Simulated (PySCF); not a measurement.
# Working out the ionisation energy of Po

Po [Xe] 4f14 5d10 6s2 6p4 (3P) → Po⁺ [Xe] 4f14 5d10 6s2 6p3 (4S). Computed with PySCF 2.14 in def2-TZVP with the def2 core potential (60 electrons), with a scalar-relativistic core potential. Frozen: 5s2 5p6 5d10. Energies in hartree (1 hartree = 27.21139 eV):

```json
{"part": "UHF", "Po (lower)": "-236.725762", "Po⁺ (upper)": "-236.458997"}
{"part": "CCSD correlation", "Po (lower)": "-0.088738", "Po⁺ (upper)": "-0.062103"}
{"part": "(T)", "Po (lower)": "-0.002448", "Po⁺ (upper)": "-0.001492"}
```

**Question.** What does Hartree-Fock give?

**Answer.** (-236.458997) − (-236.725762) = 0.266765 hartree = 7.259 eV.

**Question.** What do CCSD and CCSD(T) give?

**Answer.** The CCSD correlation energies differ by 0.026635 hartree = 0.725 eV and the triples by 0.000956 hartree = 0.026 eV, so CCSD gives 7.984 eV and CCSD(T) 8.010 eV.

Reference: 8.418 eV (measured; NIST Atomic Spectra Database, ionization energies), between the lowest levels; spin-orbit coupling is absent from the calculation.

What remains against the reference includes basis incompleteness, the frozen core and higher excitations.

Time and hardware: of two of the runs behind this (PySCF), the shorter needed 1.5 s of wall time and the longer 1.8 s, on one thread of Arm Neoverse N1. The hosts were shared, so the times are rough. Work shared with other runs, such as the integrals, isn't counted.
